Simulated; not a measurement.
Reactions of C2H9NSi2, SMILES `C=N[SiH](C)[SiH3]`.

Program: an electronic-structure code. Geometries: PBE0-D4/def2-TZVP. ΔE: electronic, gas phase. CCSD(T)/CBS adds triple-zeta CCSD(T) − MP2 to the extrapolated MP2 energy (def2 sets, frozen cores). This one scheme is used for every species. def2 core potentials past Kr. For I outer-core shells are correlated without core-valence functions, which leaves a few kJ/mol of doubt a bond. One conformer a species, not always the lowest.

```tsv
reaction	CCSD/CBS(def2) (kJ/mol)	HF/CBS(def2) (kJ/mol)	CCSD(T)/CBS(def2) (kJ/mol)
`C=N[SiH](C)[SiH3]` + `[NH2][AlH2]` → `C[SiH]([SiH3])[NH][AlH2]` + `C=N`	-20	-18	-20
`C=N[SiH](C)[SiH3]` + HI → `C[SiH]([SiH3])I` + `C=N`	-65	-58	-65
`C=N[SiH](C)[SiH3]` + `S=C[SiH2]S` → `C[SiH]([SiH3])C=S` + `C=N[SiH2]S`	-9	-9	-10
`C=N[SiH](C)[SiH3]` + `NC1CCC1` → `C=N[SiH](N)[SiH3]` + `CC1CCC1`	-77	-82	-76
```

Largest T1 diagnostic: 0.015, for `C[SiH]([SiH3])C=S`.

Wall-clock times of runs on species here: PBE0-D4/def2-TZVP vibrational analysis (5 runs), 3.6 s to 2.1 min each. They ran on 2 threads of Arm Neoverse V2 or Intel Xeon Platinum 8488C (where recorded). Some shared hosts; development build.
